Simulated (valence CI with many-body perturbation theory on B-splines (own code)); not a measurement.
## Hyperfine factors and g values of Rf LXIII

Computed by relativistic CI+MBPT: six valence electrons over a frozen Dirac-Fock core [Kr], a basis of 7 s, 7 p, 8 d, 6 f, 4 g, 1 h functions for each j, with the one-electron correlation potential Σ1 (screened to all orders), the two-electron term Σ2, the three-electron term Σ3, Breit, model QED; selected single and double excitations, second order for the rest, scaled by the run's own slope (own B-spline code, finite nucleus).

The last digits are not significant, and no measured levels were compared; by estimate large intervals hold to a few tenths of a per cent, small ones and those within an open d or f shell to about a per cent. Among the levels kept, up to 680 cm⁻¹ of a level comes from second order outside the variational space, and about a tenth of that is noise between levels of different J, which matters for small intervals. The list stops below the first excitations out of the core. Only levels of the ground parity were solved; by the run's estimate the other parity begins above the list, which can be wrong where configurations are misplaced.

A/g_I is the dipole constant over the nuclear g factor μ/I (μ in nuclear magnetons, uniformly magnetised nucleus), B/Q the quadrupole constant per barn. Both hold the static response of the core; the bare values leave it out. Large factors of s and p1/2 electrons are usually good to 5 to 10 %; those of open d and f shells near neutrality can be off by tens of per cent, and small factors of p3/2, d and f electrons come from cancelling terms and can be off by a factor of two or in sign, in half-filled shells by more. B is blank for J = 1/2, where it vanishes, and for nearly pure S terms. Energies count from the lowest level. Levels with J = 0 are left out.

Levels are named by their leading jj configuration (3d3/2^4 stands for four electrons in 3d with j = 3/2), which in mixed levels can hold well under half, so a name can repeat and another be missing. Letters in brackets count levels of one name in rising energy.

```tsv
Level	E (eV)	g	A/g_I (MHz)	A/g_I bare	B/Q (MHz/b)	B/Q bare
(4d3/2^4 4d5/2^2) J=4	0.00	1.209	36600	38700	70900	67900
(4d3/2^4 4d5/2^2) J=2	4.92	1.221	36100	38400	-47300	-45200
(4d3/2^3 4d5/2^3) J=3 [a]	101.97	1.304	20600	23500	-6550	-6730
(4d3/2^3 4d5/2^3) J=4 [a]	102.26	1.187	37900	39700	72900	70800
(4d3/2^3 4d5/2^3) J=1 [a]	105.08	1.202	41300	43500	-23900	-22600
(4d3/2^3 4d5/2^3) J=5	107.53	1.128	48300	49600	43200	42000
(4d3/2^3 4d5/2^3) J=6	107.91	1.094	55200	56300	-86100	-83700
(4d3/2^3 4d5/2^3) J=2 [a]	111.81	1.009	67400	67700	-50300	-48000
(4d3/2^3 4d5/2^3) J=3 [b]	112.95	1.069	58900	59800	-671	-1400
(4d3/2^3 4d5/2^3) J=1 [b]	121.58	1.292	15400	18000	52700	50600
(4d3/2^3 4d5/2^3) J=4 [b]	122.00	1.051	62300	63000	-77200	-74900
(4d3/2^3 4d5/2^3) J=3 [c]	122.53	1.055	61700	62500	-86900	-83400
(4d3/2^3 4d5/2^3) J=2 [b]	122.74	1.117	50400	51600	109000	105000
(4d3/2^2 4d5/2^4) J=2 [a]	207.31	1.414	-93.7	3650	-26900	-26000
(4d3/2^2 4d5/2^4) J=4 [a]	211.07	1.108	51100	52200	27600	27400
(4d3/2^2 4d5/2^4) J=3 [a]	212.41	1.201	35200	37100	-21000	-20200
(4d3/2^2 4d5/2^4) J=5	214.07	1.085	56600	57500	-52600	-50300
(4d3/2^2 4d5/2^4) J=6	216.38	1.052	61600	62300	-71900	-68900
(4d3/2^2 4d5/2^4) J=3 [b]	218.18	0.994	70400	70600	-2980	-2820
(4d3/2^2 4d5/2^4) J=1	218.33	0.976	73600	73600	-21200	-20300
(4d3/2^2 4d5/2^4) J=4 [b]	220.45	1.036	65200	65800	1940	1420
(4d3/2^2 4d5/2^4) J=2 [b]	221.13	1.049	62500	63200	-50200	-48600
```

Time and hardware: the calculation behind this took 19 min (wall time) on one thread of Intel Xeon at 2.3 GHz. The host was shared with other jobs.
